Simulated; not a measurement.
Am39+, configuration [Kr] 4d10 4f10.

Method: Dirac Kohn-Sham, PBE, spin-unpolarised, spherical densities, point nucleus; open shells are shared between the two j in proportion to 2j + 1; computed with a radial shooting solver on a logarithmic mesh with Libxc functionals.

Energy parts (hartree):
| part | energy |
|---|---|
| total | -29685.2378 |
| kinetic | 37300.9936 |
| electron-nucleus | -74380.6750 |
| Hartree | 7844.7983 |
| exchange-correlation | -450.3548 |

Orbitals (lengths in bohr, moments of r in powers of bohr; r(max) is where P^2 peaks):
orbital	occ.	eigenvalue (hartree)	<r^2>	r(max)	<r^4>
1s1/2	2	-4659.801	0.0002381	0.007638	1.641e-07
2s1/2	2	-923.8565	0.003489	0.04614	0.00002188
2p1/2	2	-893.3992	0.002389	0.03264	0.00001241
2p3/2	4	-727.9168	0.003549	0.04198	0.00002478
3s1/2	2	-274.0215	0.02249	0.1303	0.0007686
3p1/2	2	-260.2989	0.02014	0.1204	0.0006479
3p3/2	4	-221.5891	0.02612	0.1388	0.001065
3d3/2	4	-200.3775	0.01949	0.1064	0.0006652
3d5/2	6	-192.6551	0.02106	0.1112	0.0007650
4s1/2	2	-106.5296	0.09925	0.2863	0.01395
4p1/2	2	-100.2924	0.09792	0.2816	0.01386
4p3/2	4	-89.32536	0.1208	0.3148	0.02086
4d3/2	4	-79.58032	0.1161	0.3003	0.02013
4d5/2	6	-77.50289	0.1226	0.3094	0.02237
4f5/2	4.28571	-64.97197	0.1060	0.2559	0.01835
4f7/2	5.71429	-64.37433	0.1087	0.2597	0.01921

The highest occupied level is 4f7/2 at -1751.7 eV. For comparison, the ionisation energy in NIST's Atomic Spectra Database is 1730 eV (theoretical). In exact Kohn-Sham theory the highest level is minus the ionisation energy; the functional's error, spin-orbit coupling or QED terms that a run lacks, the filling of open shells and the uncertainty of a tabulated value can all part the two. Summed over all electrons, <r^2> = 3.574 bohr^2, which gives a Langevin (diamagnetic) susceptibility term of -2.83 x 10^-6 cm^3/mol.

Beside tabulated values, note that spin-unpolarised runs miss the spin-polarisation part of the exchange energy of open shells.

Cost: the run behind this needed 0.14 s on one thread (processor not recorded).
